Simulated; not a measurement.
Molecule: methyl-[(E)-prop-1-enyl]silane, C$_{4}$H$_{10}$Si, net charge 0, singlet state. SMILES: [SiH2](C)/C=C/C

Atoms: C1, C2, C3, Si4, C5, H6, H7, H8, H9, H10, H11, H12, H13, H14, H15. Bonds: C1-C2, C1-H6, C1-H7, C1-H8, C2-C3, C2-H9, C3-Si4, C3-H10, Si4-C5, Si4-H11, Si4-H12, C5-H13, C5-H14, C5-H15.

Optimised bond lengths (Å) and angles (degrees) at several levels: HF/def2-TZVP with the program; SVWN5/def2-TZVP with the program; PBE/def2-TZVP with the program; r2SCAN/def2-TZVP with the program; B3LYP-D3(BJ)/def2-TZVP with the program; PBE0/def2-TZVP with the program; wB97X-V/def2-TZVP with the program.

| coordinate | HF/def2-TZVP | SVWN5/def2-TZVP | PBE/def2-TZVP | r2SCAN/def2-TZVP | B3LYP-D3(BJ)/def2-TZVP | PBE0/def2-TZVP | wB97X-V/def2-TZVP |
|---|---|---|---|---|---|---|---|
| C1-C2 | 1.500 | 1.477 | 1.497 | 1.492 | 1.496 | 1.490 | 1.500 |
| C1-H6 | [?] | 1.105 | 1.103 | 1.095 | 1.094 | 1.095 | 1.095 |
| C1-H8 | [?] | 1.101 | 1.099 | 1.091 | 1.091 | 1.091 | 1.093 |
| C2-C3 | [?] | 1.334 | 1.344 | 1.337 | 1.334 | 1.334 | 1.334 |
| C2-H9 | [?] | 1.102 | 1.098 | 1.091 | 1.089 | 1.091 | 1.092 |
| C3-Si4 | [?] | 1.844 | 1.867 | 1.856 | 1.859 | 1.857 | 1.862 |
| C3-H10 | [?] | 1.102 | 1.099 | 1.093 | 1.090 | 1.092 | 1.093 |
| Si4-C5 | [?] | 1.860 | 1.886 | 1.874 | 1.878 | 1.874 | 1.875 |
| C2-C1-H6 | [?] | 111.2 | 110.9 | 110.8 | 110.8 | 110.8 | 110.7 |
| C2-C1-H8 | 111.6 | 111.6 | 111.7 | 111.6 | 111.6 | 111.6 | 111.4 |
| H6-C1-H7 | [?] | 105.9 | 106.2 | 106.3 | 106.5 | 106.4 | 106.8 |
| H6-C1-H8 | 108.5 | 108.5 | 108.4 | 108.6 | 108.5 | 108.5 | 108.6 |
| C1-C2-C3 | 125.9 | 125.7 | 125.9 | 125.8 | 125.8 | 125.8 | 125.6 |

Some entries are withheld; supply them.


- C1-H6, HF/def2-TZVP: 1.086
- C1-H8, HF/def2-TZVP: 1.083
- C2-C3, HF/def2-TZVP: 1.323
- C2-H9, HF/def2-TZVP: 1.080
- C3-Si4, HF/def2-TZVP: 1.866
- C3-H10, HF/def2-TZVP: 1.082
- Si4-C5, HF/def2-TZVP: 1.880
- C2-C1-H6, HF/def2-TZVP: 110.5
- H6-C1-H7, HF/def2-TZVP: 107.0
